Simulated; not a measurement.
Charge is removed step by step from the 6p level of Es, starting from [Rn] 5f11 7s2. Method: scalar-relativistic Kohn-Sham, PBEsol, spin-unpolarised, spherical densities, finite nucleus; Fermi nuclear charge, rms radius 5.85 fm (estimated from 0.836 A^(1/3) + 0.57 fm); computed with a radial shooting solver on a logarithmic mesh with Libxc functionals. At the starting occupation the eigenvalue is -24.613 eV. Estimate the energy to remove one whole electron from this level, the eigenvalue at the end, and how far E(n) bends from a straight line.

Answer. Delta-SCF 29.639 eV; final eigenvalue -35.033 eV; the deviation from the straight line is -1.304 eV at 0.5 electron removed, the largest on the grid computed. Slater's transition state (half an electron removed) gives 29.635 eV. Integrating minus the eigenvalue over the occupation (Janak's theorem) gives 29.697 eV. In this scalar-relativistic scheme the density is built from large components alone, so the theorem holds only approximately. The mean slope of the eigenvalue, de/dn, is 10.4 eV per electron.

Time and hardware: 9 timed runs behind this took 0.23 to 0.25 s of wall time each (median 0.24 s), on one thread (processor not recorded).
